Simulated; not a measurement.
Program: an electronic-structure code.

input.yaml

```yaml
crystal:
  periodic: [false, false, false]
  atoms:
    - { symbol: "N", position_ang: [-0.519335, 1.105063, 1.708574] }
    - { symbol: Si, position_ang: [-1.378538, 0.978877, 0.181525] }
    - { symbol: O, position_ang: [-1.091482, 2.211259, -0.966039] }
    - { symbol: Al, position_ang: [-0.694123, -1.278186, -0.526942] }
    - { symbol: Si, position_ang: [1.747904, -1.664526, -0.649876] }
    - { symbol: H, position_ang: [0.486993, 0.948447, 1.709655] }
    - { symbol: H, position_ang: [-0.739106, 1.875974, 2.339276] }
    - { symbol: H, position_ang: [-2.819195, 1.195819, 0.510471] }
    - { symbol: H, position_ang: [-0.204529, 2.207635, -1.351508] }
    - { symbol: H, position_ang: [-1.700112, -2.473964, -0.855033] }
    - { symbol: H, position_ang: [2.254553, -1.297529, -2.019748] }
    - { symbol: H, position_ang: [2.483523, -0.771513, 0.313388] }
    - { symbol: H, position_ang: [2.193945, -3.072056, -0.378945] }
basis:
  gaussian: { orbitals: cc-pVDZ }
hamiltonian:
  xc: b3lyp
  dispersion: d4
neb:
  order_check: false
  images: 2
  f_tol: 0.03
  max_iterations: 8
  initial_path: idpp
  climbing: false
  final_atoms:
    - { symbol: "N", position_ang: [-0.519335, 1.105063, 1.708574] }
    - { symbol: Si, position_ang: [-1.378538, 0.978877, 0.181525] }
    - { symbol: O, position_ang: [-1.091482, 2.211259, -0.966039] }
    - { symbol: Al, position_ang: [-0.694123, -1.278186, -0.526942] }
    - { symbol: Si, position_ang: [1.747904, -1.664526, -0.649876] }
    - { symbol: H, position_ang: [0.486993, 0.948447, 1.709655] }
    - { symbol: H, position_ang: [-0.739106, 1.875974, 2.339276] }
    - { symbol: H, position_ang: [-2.819195, 1.195819, 0.510471] }
    - { symbol: H, position_ang: [-0.204529, 2.207635, -1.351508] }
    - { symbol: H, position_ang: [-1.700112, -2.473964, -0.855033] }
    - { symbol: H, position_ang: [2.254553, -1.297529, -2.019748] }
    - { symbol: H, position_ang: [2.483523, -0.771513, 0.313388] }
    - { symbol: H, position_ang: [2.193945, -3.072056, -0.378945] }
```

Run as:

```bash
$ dft run input.yaml --threads 2 --pin off --max-ram 3072MiB --backend cpu --events-out ev --progress --plain --runs-dir out
```

**Question.** Does this input run?

**Answer.** The input was rejected before any iteration.

```
Error: invalid value for `neb.final_atoms`: is identical to crystal.atoms — the two endpoints must differ for a path to exist
```

Time and hardware: the B3LYP-D4/cc-pVDZ path search behind this (13 atoms in its input) lasted 0.03 s of wall time on 2 threads of Intel Xeon at 2.8 GHz (Skylake/Cascade Lake). The host was shared, so the time is rough. The program was a development build.
